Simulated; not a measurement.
Basis sets compared for MgMe(CCH) (C3H4Mg). Total charge 0; singlet. Geometry PBE-D4/def2-TZVP. The program on 4 threads of Arm Neoverse V1 on a shared host; times are rough, and most runs start from earlier orbitals.

```xyz
8

Mg    0.008    0.001   -0.006
C     1.058    0.632   -1.692
H     0.388    0.787   -2.553
H     1.818   -0.103   -1.999
H     1.580    1.585   -1.512
C    -1.021   -0.612    1.639
C    -1.643   -0.982    2.628
H    -2.188   -1.306    3.495
```

Binding counts from free atoms (Mg singlet, C triplet, H doublet) in the same basis, without a counterpoise term.

```csv
level,functions,energy (Eh),HOMO (eV),LUMO (eV),binding per atom (eV),wall time
PBE-D4/def2-SVP,80,-316.2894,-6.03,-1.02,3.98,0.5 s
PBE0-D4/def2-SVP,80,-316.3211,-7.26,-0.38,3.91,0.5 s
```

(1) Estimate the rows for PBE-D4/def2-TZVP, PBE0-D4/def2-TZVP.

Answers

(1) 
```
            level  functions  energy (Eh)  HOMO (eV)  LUMO (eV)  binding per atom (eV)  wall time
 PBE-D4/def2-TZVP        149    -316.4931      -6.09      -1.22                   3.96     0.85 s
PBE0-D4/def2-TZVP        149    -316.5222      -7.29      -0.56                   3.88      1.1 s
```
